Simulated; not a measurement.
Reactions of C2H8O3Si2 (`C=C[SiH](O)O[SiH2]O`).

Gas-phase electronic energies from the program, PBE0-D4/def2-TZVP geometries. CCSD(T)/CBS is the MP2 limit (def2-TZVPP, def2-QZVPP) plus CCSD(T) − MP2 in def2-TZVPP, frozen cores. This one scheme is used for every species. Functionals use def2-TZVPP. Each species was taken in one conformer, which may not be the lowest.

```
                                                                          reaction  HF/CBS(def2) (kJ/mol)  B2PLYP (kJ/mol)  ωB97M-V (kJ/mol)  CCSD(T)/CBS(def2) (kJ/mol)
         `C=C[SiH](O)O[SiH2]O` + `CO[SiH2]N` → `CO[SiH2]N[SiH2]O` + `C=C[SiH](O)O`                     71               59                55                          55
                                 `C=C[SiH](O)O[SiH2]O` → `C=C[SiH](O)O` + `O[SiH]`                    322              306               307                         315
                     `C=C[SiH](O)O[SiH2]O` + `CCO` → `C=C[SiH](C)O` + `OCO[SiH2]O`                    155              142               139                         145
                      `C=C[SiH](O)O[SiH2]O` + CH₃OH → `CO[SiH](O)O[SiH2]O` + `C=C`                   -132             -119              -115                        -116
`C=C[SiH](O)O[SiH2]O` + `C/N=C\[SiH3]` → `C=C[Si@@H](O)O[Si@@H](C)O` + `N=C[SiH3]`                    -72              -71               -75                         -73
                                    `C=C[SiH](O)O[SiH2]O` → `C=C[Si](O)(O)O[SiH3]`                    -11               -6                -5                          -5
                     `C=C[SiH](O)O[SiH2]O` + `OCF` → `O[SiH2]OCF` + `C=C[SiH](O)O`                     25               22                25                          26
```

Largest T1 diagnostic: 0.016, for `O[SiH]`.

Wall times of runs on species here (4 to 18 atoms): PBE0-D4/def2-TZVPP single point (17 runs), 0.3 to 6.5 s each on 2 to 4 threads, plus one NVIDIA H100 GPU for 5 of the runs; PBE0-D4/def2-TZVP vibrational analysis (9 runs), 6 s to 5.1 min each on 2 to 4 threads. They ran on various AMD EPYC and Arm Neoverse processors (where recorded). Some hosts and some GPUs were shared with other jobs. The program was a development build.
